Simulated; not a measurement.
Results of a calculation; reference values are marked as such.
The nobelium ion No2+ inside a hard spherical wall (all orbitals vanish at R), configuration held at [Rn] 5f14 and not refilled when levels cross. Level of theory: scalar-relativistic Kohn-Sham, PBE, spin-polarised, spherical densities, point nucleus (a radial shooting solver on a logarithmic mesh with Libxc functionals). Eigenvalues in eV for spin up, with the zero of energy where the potential of the charges vanishes at infinity; a dash marks a level that is unbound or too diffuse for the functional's potential to be trusted. A positive occupied level is held by the wall or, in an anion where self-interaction has pushed it up, behind a barrier. The pressure on the wall is -dE/dV.

| R (bohr) | E (hartree) | kinetic (hartree) | e(5d) | e(6s) | e(6p) | e(5f) | e(7s, empty) | e(6d, empty) | pressure (GPa) |
|---|---|---|---|---|---|---|---|---|---|
| free | -36591.7646 | 45545.780 | -161.63 | -79.257 | -40.755 | -20.928 | -16.158 | -12.900 | 0 |
| 10 | -36591.7646 | 45545.780 | -161.63 | -79.257 | -40.755 | -20.928 | -16.157 | -12.899 | < 0.0001 |
| 6 | -36591.7643 | 45545.784 | -161.61 | -79.237 | -40.738 | -20.906 | -15.799 | -12.690 | 0.0560 |
| 3.5 | -36591.6001 | 45547.070 | -158.87 | -77.014 | -38.562 | -18.374 | -3.248 | -6.538 | 80.5 |
| 3 | -36591.1610 | 45549.947 | -154.70 | -73.698 | -34.868 | -14.496 | 11.592 | 0.668 | 413 |
| 2.5 | -36589.4464 | 45559.616 | -144.36 | -65.303 | -24.451 | -4.751 | 47.320 | 18.175 | 2390 |
| 2 | -36582.0852 | 45595.053 | -118.65 | -41.051 | 8.015 | 20.730 | 142.67 | 66.695 | 16900 |
| 1.5 | -36543.7418 | 45754.475 | -49.060 | 52.582 | 133.32 | 97.477 | 442.48 | 231.53 | 174000 |

Time and hardware: 8 timed runs behind this took 0.34 to 0.43 s of wall time each (median 0.4 s), on one thread (processor not recorded).
